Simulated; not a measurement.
Program: an electronic-structure code. Geometries: PBE0-D4/def2-TZVP. ΔE: electronic, gas phase. CCSD(T)/CBS adds triple-zeta CCSD(T) − MP2 to the extrapolated MP2 energy (def2 sets, frozen cores). For Br outer-core shells are correlated without core-valence functions, which leaves a few kJ/mol of doubt a bond. Scalar relativity is left out up to krypton. One conformer a species, not always the lowest.

Reaction (redistribution): `NCBBr` + `NBBr` → `BrBBr` + `NBCN`

`NCBBr`:

```xyz
9

N     0.540    1.191   -0.345
C    -0.452    0.278    0.170
B    -0.277   -1.232   -0.111
Br    1.351   -1.946   -0.809
H     1.472    0.806   -0.271
H     0.521    2.080    0.133
H    -0.570    0.289    1.277
H    -1.453    0.554   -0.193
H    -1.132   -2.020    0.150
```

`NBBr`:

Z-matrix (Å, degrees):
```
N
B 1 1.380
H 1 1.006 2 123.3
H 1 1.006 2 122.1 3 -180.0
Br 2 1.931 1 119.6 3 -0.0
H 2 1.190 1 122.0 3 180.0
```

`BrBBr`:

```xyz
4

Br    0.172   -1.806   -0.051
B    -0.058    0.060    0.144
Br    0.356    1.256   -1.262
H    -0.471    0.490    1.169
```

`NBCN`:

```xyz
11

N    -1.805    0.084   -0.690
B    -0.686    0.500    0.025
C     0.710   -0.203   -0.177
N     1.653    0.063    0.905
H    -1.794   -0.684   -1.341
H    -2.699    0.537   -0.618
H    -0.816    1.419    0.786
H     1.128    0.222   -1.102
H     0.566   -1.277   -0.394
H     1.247   -0.172    1.801
H     2.494   -0.490    0.805
```

```
             level  ΔE (kJ/mol)
    MP2/def2-QZVPP         23.2
SCS-MP2/def2-QZVPP         22.1
```

Problem. What does CCSD(T)/CBS give? (An estimate is asked.)

Solution. The program gave: +22.7 kJ/mol. The listed levels differ from it by 0.5, -0.6 kJ/mol.

Largest T1 diagnostic among the species: 0.011.

In def2-TZVPP, CCSD(T) changes the Hartree–Fock value by −5.6 kJ/mol (the triples alone add −0.7 kJ/mol) and MP2 changes it by −4.6 kJ/mol.

CCSD(T)/CBS has its own doubt, a few kJ/mol and more with outer-core shells, so smaller differences from it don't rank the levels.

Wall-clock times of runs on species here (4 to 11 atoms): PBE0-D4/def2-TZVPP single point (4 runs), 1.1 to 3.4 s each; MP2/def2-QZVPP single point (4 runs), 6 to 28 s each; PBE0-D4/def2-TZVP relaxation (4 runs), 8 to 65 s each; PBE0-D4/def2-TZVP vibrational analysis (3 runs), 28 s to 2.8 min each; CCSD(T)/def2-TZVPP single point (4 runs), 17 to 97 s each. They ran on 2 to 4 threads of Arm Neoverse V1 or Intel Xeon Platinum 8259CL (where recorded). Some hosts were shared, so the times are rough. The program was a development build.
